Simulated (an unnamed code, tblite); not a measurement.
Forces on trans-[VBr2(ox)2]2- (VC4Br2O8²⁻) at its PBE-D4/def2-SVP geometry. The state is a doublet with charge -2.

The xTB rows come from tblite. Single mean-field runs in def2-TZVP are fitted with def2-universal-jkfit. A multiply charged anion in the gas phase is held together partly by the finite basis. At PBE-D4/def2-TZVP the highest occupied level of the charge -2 doublet lies above zero (up to 1.67 eV). The electron is either unbound and held by the finite basis, or the level is raised by self-interaction error. Another isomer (doublet) lies 0.12 eV lower at PBE0-D4/def2-TZVP; other spin states weren't run for this one.

GFN1-xTB (tblite), largest force 2.01 eV/Å:

```xyz
15
positions Å, forces eV/Å
Br   -0.744   -1.284   -2.073    0.042    0.074    0.119
Br    0.745    1.282    2.073   -0.042   -0.074   -0.119
C     1.525    1.734   -1.620   -1.542    0.133    0.465
C     2.483    0.538   -1.224   -0.429   -1.254    0.931
C    -1.526   -1.734    1.620    1.543   -0.132   -0.465
C    -2.483   -0.537    1.224    0.429    1.252   -0.931
O     0.339    1.561   -1.088    1.879    0.066   -0.712
O     1.891    2.664   -2.326   -0.187   -0.457    0.351
O     3.645    0.472   -1.601   -0.570    0.029    0.186
O     1.846   -0.322   -0.465    0.769    1.441   -1.165
O    -0.339   -1.561    1.088   -1.878   -0.066    0.711
O    -1.892   -2.663    2.327    0.187    0.456   -0.351
O    -3.645   -0.471    1.600    0.569   -0.028   -0.186
O    -1.845    0.322    0.464   -0.769   -1.441    1.166
V     0.000   -0.001    0.000   -0.001    0.001   -0.001
```

GFN2-xTB (tblite), largest force 1.90 eV/Å:

```
Br 0.105 0.182 0.294
Br -0.105 -0.182 -0.293
C -1.553 0.306 0.363
C -0.236 -1.320 0.903
C 1.555 -0.305 -0.362
C 0.237 1.318 -0.903
O 1.811 -0.460 -0.362
O -0.253 -0.737 0.548
O -0.907 0.081 0.275
O 0.150 1.582 -1.030
O -1.810 0.460 0.362
O 0.252 0.736 -0.548
O 0.906 -0.081 -0.274
O -0.150 -1.582 1.031
V -0.002 0.002 -0.001
```

PBE-D4/def2-TZVP (unnamed code), largest force 0.17 eV/Å:

```
Br -0.023 -0.038 -0.062
Br 0.023 0.038 0.062
C 0.053 0.022 -0.038
C 0.058 0.045 -0.046
C -0.052 -0.020 0.039
C -0.057 -0.047 0.046
O 0.050 0.128 -0.095
O -0.086 -0.095 0.091
O -0.140 -0.032 0.069
O 0.166 -0.020 -0.046
O -0.050 -0.128 0.095
O 0.085 0.094 -0.092
O 0.138 0.033 -0.069
O -0.166 0.020 0.046
V 0.000 0.000 0.000
```

Wall times with 15 atoms in the input: PBE-D4/def2-TZVP single point in the unnamed code, 12 s on one NVIDIA H100 GPU, with 2 threads of AMD EPYC 7R13. Each time covers all that its run computed. The hosts and some GPUs were shared, and the unnamed code was a development build.
